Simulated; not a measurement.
Consider the formal exchange of groups at a C–C bond: `CCCCCCCCCCO` + `C#CC` → `C#CCCCC` + `CCCCCCCO`.

Computed with an electronic-structure code on PBE0-D4/def2-TZVP structures; ΔE is electronic, products minus reactants. CCSD(T)/CBS adds triple-zeta CCSD(T) − MP2 to the extrapolated MP2 energy (def2 sets, frozen cores). This one scheme is used for every species. DFT in def2-TZVPP. Each species was taken in one conformer, which may not be the lowest.

**Question.** Is it downhill or uphill in electronic energy at CCSD(T)/CBS, and by how much? (Best estimate.)

**Answer.** The calculation gave: Nearly level: ΔE = -2.2 kJ/mol.

**Question.** What do these levels give: LDA (SPW92), B97M-V, PBE0-D4, BHLYP-D4, ωB97X-V, ωB97M-V, BLYP, MP2/def2-SVP, CCSD(T)/def2-SVP, HF/def2-TZVPP, MP2/def2-QZVPP, SCS-MP2/def2-QZVPP? (Estimate.)

**Answer.** The calculation gave: LDA (SPW92) 0.9, B97M-V -1.4, PBE0-D4 -2.3, BHLYP-D4 -3.3, ωB97X-V -1.6, ωB97M-V -1.0, BLYP -13.3, MP2/def2-SVP -1.3, CCSD(T)/def2-SVP -1.1, HF/def2-TZVPP -14.8, MP2/def2-QZVPP -2.4, SCS-MP2/def2-QZVPP -5.0 kJ/mol.

Largest T1 diagnostic among the species: 0.011.

In def2-TZVPP, CCSD(T) changes the Hartree–Fock value by +13.4 kJ/mol (the triples alone add +1.6 kJ/mol) and MP2 changes it by +12.9 kJ/mol. Leaving LDA and LC-ωPBE aside and taking each functional with its dispersion term where it has one, the values, not all of them listed here, spread over 6.9 kJ/mol, from B2PLYP to ωB97M-V. LDA lies +9.5 kJ/mol from PBE without D4. The D4 term adds +8.8 kJ/mol with B3LYP and +6.0 kJ/mol with PBE0; it sums over pairs of atoms, weighted by their polarisabilities, and B3LYP, whose exchange is more repulsive, gets the larger term.

B3LYP here is the variant with VWN-RPA as its local correlation; programs differ in this.

Wall-clock times of runs on species here (7 to 33 atoms): BHLYP-D4/def2-TZVPP single point (4 runs), 0.8 to 4.6 s each on 2 to 10 threads, plus one NVIDIA H100 GPU for 3 of the runs; PBE0-D4/def2-TZVP vibrational analysis (2 runs), 21 s to 1.8 min each on 2 to 4 threads, plus one NVIDIA H100 GPU for one of the runs. They ran on AMD EPYC 7R13 or Arm Neoverse V1. The hosts and some GPUs were shared, so the times are rough. The program was a development build.
